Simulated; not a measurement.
Abridged output of a molecular run:

```
Functional definition: HF
1882 factors; integrals over basis functions are off by at most 1.1e-3 eV
mean field evaluation 1: about -140655.6282 eV, gradient 2.7e1 eV
mean field evaluation 2: about -140655.9694 eV, gradient 2.8e1 eV
mean field evaluation 4: about -140658.4601 eV, gradient 3.9e0 eV
mean field evaluation 8: about -140658.5220 eV, gradient 1.8e-1 eV
mean field evaluation 16: about -140658.5222 eV, gradient 1.4e-6 eV
mean field -140658.52216064 eV, -5169.1053476327 hartree, gradient 1.4e-6 eV, S^2 0.000000; 0 other end points of the search recorded, 0 dependent functions left out
25 core orbitals not correlated: weight in the atoms' cores, before any rotation towards them, 1.000 or more for the frozen orbitals, at most 0.000 for the correlated occupied ones
reference -140658.52216064 eV, -5169.1053476327 hartree; 26, 26 occupied and 261, 261 virtual orbitals, 1882 factors
second order -28.02068182 eV of doubles, -0.00000000 eV of singles
cycle   1  -28.45864287 eV  change   -4.4e-1 eV  update   1.1e-1
cycle   2  -29.22423232 eV  change   -7.7e-1 eV  update   3.2e-2
cycle   3  -29.32238493 eV  change   -9.8e-2 eV  update   1.4e-2
cycle   4  -29.30940552 eV  change    1.3e-2 eV  update   3.5e-3
cycle   5  -29.30997386 eV  change   -5.7e-4 eV  update   1.7e-3
cycle   6  -29.31011795 eV  change   -1.4e-4 eV  update   5.1e-4
cycle   7  -29.30975475 eV  change    3.6e-4 eV  update   2.0e-4
cycle   8  -29.30977314 eV  change   -1.8e-5 eV  update   6.9e-5
cycle   9  -29.30979856 eV  change   -2.5e-5 eV  update   2.6e-5
perturbative correction -1.17019077 eV, -0.0430037177 hartree
Total energy: -140689.00214997 eV, -5170.2254665806 hartree
```

Its atoms:

Cartesian coordinates in Å:
```
C -0.207 -1.973 -1.716
Se 0.700 -0.248 -1.522
Si -0.933 0.820 -0.357
Se -0.014 2.442 0.919
C 1.109 1.281 2.025
H -1.022 -1.896 -2.432
H 0.540 -2.673 -2.086
H -0.578 -2.311 -0.750
H -1.922 1.516 -1.219
H -1.628 -0.223 0.450
H 1.760 1.939 2.599
H 0.489 0.694 2.700
H 1.706 0.632 1.388
```

Q: Which basis set was used?
A. def2-SVPD
B. def2-TZVPP
C. def2-QZVPP
D. cc-pV(Q+d)Z

A: B. It gives 312 functions.

Q: Write the keys of the input that set method, charge and spin (a neutral closed shell needs none for the last two).

A: 
```yaml
correlation: {method: ccsd_t}
```

Wall-clock time of a run on this molecule (13 atoms): CCSD(T)/def2-TZVPP single point, 8 s. It ran on one NVIDIA H100 GPU, with 2 threads of AMD EPYC 7R13. The host and GPU were shared with other jobs. The program was a development build.
